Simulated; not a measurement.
# Molecular dynamics of C$_{3}$H$_{10}$FNSi

Input:

```yaml
crystal:
  periodic: [false, false, false]
  atoms:
    - { symbol: C, position_ang: [0.87793, 0.717073, 1.77408] }
    - { symbol: "N", position_ang: [1.087658, 0.356188, 0.313854] }
    - { symbol: C, position_ang: [-0.091644, -0.481142, -0.201462] }
    - { symbol: C, position_ang: [0.360916, -1.057773, -1.598153] }
    - { symbol: F, position_ang: [-0.355476, -1.571574, 0.670811] }
    - { symbol: Si, position_ang: [-1.635811, 0.655568, -0.415306] }
    - { symbol: H, position_ang: [1.820545, 1.132667, 2.167391] }
    - { symbol: H, position_ang: [0.576946, -0.145906, 2.402422] }
    - { symbol: H, position_ang: [0.096364, 1.491577, 1.850059] }
    - { symbol: H, position_ang: [1.907016, -0.321933, 0.328008] }
    - { symbol: H, position_ang: [-0.440902, -1.667029, -2.042496] }
    - { symbol: H, position_ang: [1.253858, -1.691658, -1.477175] }
    - { symbol: H, position_ang: [0.606133, -0.233915, -2.284749] }
    - { symbol: H, position_ang: [-2.643205, -0.07788, -1.145682] }
    - { symbol: H, position_ang: [-1.267202, 1.833298, -1.164433] }
    - { symbol: H, position_ang: [-2.176126, 1.039939, 0.867133] }
basis:
  gaussian: { orbitals: STO-3G }
hamiltonian:
  xc: b3lyp
  dispersion: d4
md:
  timestep: 1.0
  n_steps: 166
  ensemble: nvt_nose_hoover
  temperature: 50.0
  initial_velocities: maxwell_boltzmann
  seed: 20975
scf:
  lower_state_search: "off"
```

Run as:

```bash
$ dft run input.yaml --threads 1 --pin off --max-ram 2048MiB --backend cpu --events-out ev --progress --plain --runs-dir out
```

It starts from a relaxed structure.

Output, in part (step lines, the closing report, with atoms numbered from 0):

```
md step     0: t =     0.00 fs  T =    50.0 K  F+E_penalty+E_count = -15170.01946199 eV  E_kin = 0.090482 eV  conserved = -15169.92897999 eV  (13 SCF iters)
[... lines left out ...]
Total energy: -15169.95024319 eV, -557.4853888758 hartree
Atom 0 at     0.909598     0.668269     1.782856 Å, force    -0.149709    -0.001928     0.671648 eV/Å
Atom 1 at     1.061061     0.390513     0.304066 Å, force     0.702517    -0.326561    -0.076970 eV/Å
Atom 2 at    -0.095533    -0.476386    -0.194917 Å, force    -0.458622    -0.034205     0.038416 eV/Å
Atom 3 at     0.358362    -1.056225    -1.585852 Å, force     0.133403     1.287983    -0.302942 eV/Å
Atom 4 at    -0.353835    -1.555155     0.696133 Å, force     0.065635     0.035874    -0.096902 eV/Å
Atom 5 at    -1.638812     0.651408    -0.437708 Å, force    -0.100019    -0.098202     0.688516 eV/Å
Atom 6 at     1.832824     1.123087     2.205010 Å, force    -0.287318     0.029352    -0.434146 eV/Å
Atom 7 at     0.695595    -0.234883     2.387522 Å, force     0.009926    -0.199914    -0.083502 eV/Å
Atom 8 at     0.052655     1.346579     1.937941 Å, force     0.171622     0.192161    -0.040638 eV/Å
Atom 9 at     1.894063    -0.278053     0.251792 Å, force    -0.016961     0.293032     0.052643 eV/Å
Atom 10 at    -0.444180    -1.588380    -2.082086 Å, force    -0.477760    -0.634976    -0.096354 eV/Å
Atom 11 at     1.235601    -1.683988    -1.478749 Å, force     0.427790    -0.618969     0.116160 eV/Å
Atom 12 at     0.637063    -0.225905    -2.262028 Å, force    -0.010282    -0.041914     0.260996 eV/Å
Atom 13 at    -2.642197    -0.126647    -1.117096 Å, force    -0.135960     0.018115    -0.047993 eV/Å
Atom 14 at    -1.248021     1.769108    -1.248594 Å, force    -0.038661     0.212827    -0.095805 eV/Å
Atom 15 at    -2.158270     1.094135     0.860551 Å, force     0.164400    -0.112674    -0.553129 eV/Å
Dipole moment:    -0.007307    -0.072555     0.002571 e Å
```

The steps, from the saved trajectory:

```
time (fs)  T (K)  potential energy less start (eV)  conserved less start (meV/atom)
      0.0     50                             0.000                             0.00
      5.0     21                             0.053                             0.08
     10.0     36                             0.027                             0.05
     15.0     20                             0.056                             0.12
     20.0     33                             0.033                             0.08
     25.0     21                             0.055                             0.12
     30.0     34                             0.032                             0.09
     35.0     15                             0.068                             0.16
     40.0     30                             0.042                             0.14
     45.0     16                             0.068                             0.18
     50.0     32                             0.040                             0.11
     55.0     21                             0.061                             0.13
     60.0     35                             0.037                             0.08
     65.0     25                             0.057                             0.12
     70.0     31                             0.046                             0.09
     75.0     29                             0.052                             0.09
     80.0     39                             0.035                             0.05
     85.0     33                             0.048                             0.06
     90.0     41                             0.037                             0.06
     95.0     30                             0.059                             0.11
    100.0     38                             0.047                             0.12
    105.0     29                             0.064                             0.13
    110.0     37                             0.051                             0.11
    115.0     31                             0.065                             0.15
    120.0     37                             0.056                             0.15
    125.0     27                             0.075                             0.20
    130.0     37                             0.059                             0.16
    135.0     30                             0.072                             0.16
    140.0     47                             0.042                             0.10
    145.0     36                             0.064                             0.13
    150.0     41                             0.056                             0.12
    155.0     29                             0.080                             0.14
    160.0     47                             0.047                             0.10
    165.0     38                             0.065                             0.11
```

The run went to its last step. The conserved energy stayed within 0.25 meV per atom of its start (net change 0.17 meV per atom), so the integration is sound. The mean temperature of the second half is 34 % below the set value. A run of 0.17 ps of so small a system gives no equilibrium averages. Limits of this set-up: minimal basis.

The same pairs are bonded in the first frame and the last. Pairs count as bonded within 1.25 times the sum of covalent radii (0.12 Å more for H–H).

Last frame:

```xyz
16
Properties=species:S:1:pos:R:3
C 0.910 0.668 1.783
N 1.061 0.391 0.304
C -0.096 -0.476 -0.195
C 0.358 -1.056 -1.586
F -0.354 -1.555 0.696
Si -1.639 0.651 -0.438
H 1.833 1.123 2.205
H 0.696 -0.235 2.388
H 0.053 1.347 1.938
H 1.894 -0.278 0.252
H -0.444 -1.588 -2.082
H 1.236 -1.684 -1.479
H 0.637 -0.226 -2.262
H -2.642 -0.127 -1.117
H -1.248 1.769 -1.249
H -2.158 1.094 0.861
```

The run took 6.9 min on 1 thread of Arm Neoverse V2 (shared host), peak memory 0.1 GiB.
